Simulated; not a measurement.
A set of 12 reactions (redistribution), with CCSD(T)/CBS values in kJ/mol:

```csv
reaction,ΔE
`N=[CH][AlH][F]` + `C[Si@H](O)N[Si@@H](O)F` → `[CH3][AlH][CH]=N` + `O[Si@@H](F)N[Si@@H](O)F`,35.2
`CO[SiH](F)O[SiH2]F` + `N[SiH](F)F` → `CO[SiH](N)F` + `F[SiH2]O[SiH](F)F`,1.6
`O[SiH2][SiH](O)F` + `[O]=[V]([OH])([OH])[Cl]` → `O[SiH2][SiH](F)Cl` + `[O]=[V]([OH])([OH])[OH]`,30.2
`[CH3][Ge]([OH])([OH])[OH]` + `[CH3][Sn]([F])([F])[SiH3]` → `[OH][Ge]([OH])([OH])[SiH3]` + `[CH3][Sn]([CH3])([F])[F]`,22.1
`NB(F)[SiH3]` + `C=C[SiH2]Br` → `FB([SiH3])Br` + `C=C[SiH2]N`,96.0
`F[CH]([SiH3])[GaH2]` + `BSC` → `C[S][GaH2]` + `BC(F)[SiH3]`,-23.9
`[OH][Zr]([OH])([OH])[F]` + `[F][Hf]([F])([Cl])[I]` → `[OH][Zr]([OH])([OH])[I]` + `[F][Hf]([F])([F])[Cl]`,-13.0
`O[CH2][Ga]([OH])[F]` + `N[SiH2]F` → `[OH][Ga]([F])[F]` + `N[SiH2]CO`,80.7
`[OH][Ge][O][SiH3]` + `ClC[SiH2][SeH]` → `[SiH3][O][Ge][Cl]` + `OC[SiH2][SeH]`,9.4
`OB(F)[NH][AlH2]` + `C[O][AlH2]` → `COB(O)F` + `[AlH2][NH][AlH2]`,9.6
`B[SiH2]B(C)[SiH3]` + `[CH3][AlH][CH2]F` → `B[SiH2][CH2][AlH][CH3]` + `CB(F)[SiH3]`,-277.1
`C[O][Al]([OH])[SH]` + `[CH3][GaH][SH]` → `[CH3][Al]([OH])[SH]` + `C[O][GaH][SH]`,57.3
```

Program: an electronic-structure code. Geometries: PBE0-D4/def2-TZVP. ΔE: electronic, gas phase. CBS: MP2 limit from def2 TZ/QZ plus the TZ coupled-cluster correction, frozen cores. This one scheme is used for every species. Functionals use def2-TZVPP. B3LYP here is the variant with VWN-RPA as its local correlation; programs differ in this. def2 core potentials past Kr. For Br, Ga, Ge, Hf, I, Se, Sn, V, Zr outer-core shells are correlated without core-valence functions, which leaves a few kJ/mol of doubt a bond. Scalar relativity is left out up to krypton. Each species was taken in one conformer, which may not be the lowest.

Q: Give the mean, mean absolute and largest difference (level minus CCSD(T)/CBS, kJ/mol) for: PBE-D4, r2SCAN-D4, B3LYP-D4, ωB97M-V, B2PLYP, r2SCAN, PBE0, B3LYP, MP2/def2-TZVPP, SCS-MP2/def2-TZVPP, CCSD/def2-TZVPP, HF/def2-QZVPP, HF/CBS(def2), CCSD/CBS(def2). (An estimate is asked.)

A: the program gave:
```json
{"level": "PBE-D4", "mean": "-0.4", "mean absolute": "5.4", "largest": "21.4"}
{"level": "r2SCAN-D4", "mean": "-1.0", "mean absolute": "2.8", "largest": "-5.8"}
{"level": "B3LYP-D4", "mean": "0.1", "mean absolute": "3.2", "largest": "10.9"}
{"level": "ωB97M-V", "mean": "-1.3", "mean absolute": "2.5", "largest": "-5.0"}
{"level": "B2PLYP", "mean": "0.7", "mean absolute": "2.7", "largest": "11.1"}
{"level": "r2SCAN", "mean": "-0.9", "mean absolute": "2.8", "largest": "5.9"}
{"level": "PBE0", "mean": "-0.6", "mean absolute": "4.3", "largest": "12.7"}
{"level": "B3LYP", "mean": "0.9", "mean absolute": "3.4", "largest": "15.5"}
{"level": "MP2/def2-TZVPP", "mean": "0.5", "mean absolute": "5.5", "largest": "24.8"}
{"level": "SCS-MP2/def2-TZVPP", "mean": "0.5", "mean absolute": "4.2", "largest": "20.2"}
{"level": "CCSD/def2-TZVPP", "mean": "-0.9", "mean absolute": "1.7", "largest": "-9.4"}
{"level": "HF/def2-QZVPP", "mean": "-1.8", "mean absolute": "6.3", "largest": "-12.0"}
{"level": "HF/CBS(def2)", "mean": "-1.8", "mean absolute": "6.3", "largest": "-11.9"}
{"level": "CCSD/CBS(def2)", "mean": "0.1", "mean absolute": "1.3", "largest": "2.9"}
```

The largest T1 diagnostic in the set is 0.032, for `[O]=[V]([OH])([OH])[OH]` (customary mark 0.02).

CCSD(T)/CBS is a level of theory with its own doubt, and the functionals carry their triple-zeta basis error, so these figures describe this set and don't rank the functionals.

Wall times of runs on species here (5 to 15 atoms): PBE-D4/def2-TZVPP single point (48 runs), 0.85 to 6.5 s each on 2 to 4 threads, plus one NVIDIA H100 GPU for 3 of the runs; B3LYP-D4/def2-TZVPP single point (48 runs), 1.1 to 11 s each on 2 to 4 threads, plus one NVIDIA H100 GPU for 3 of the runs; B97M-V/def2-TZVPP single point (38 runs), 3.3 to 21 s each on 2 to 4 threads; CCSD(T)/def2-QZVPP single point (2 runs), 6 to 24 s each on one NVIDIA H100 GPU, with 2 threads; PBE0-D4/def2-TZVP relaxation (48 runs), 7 s to 2.8 min each on 2 to 4 threads, plus one NVIDIA H100 GPU for 5 of the runs; PBE0-D4/def2-TZVP vibrational analysis (37 runs), 27 s to 5.3 min each on 2 to 4 threads. They ran on various AMD EPYC, Arm Neoverse and Intel Xeon processors (where recorded). Some hosts and some GPUs were shared, so the times are rough. The program was a development build.
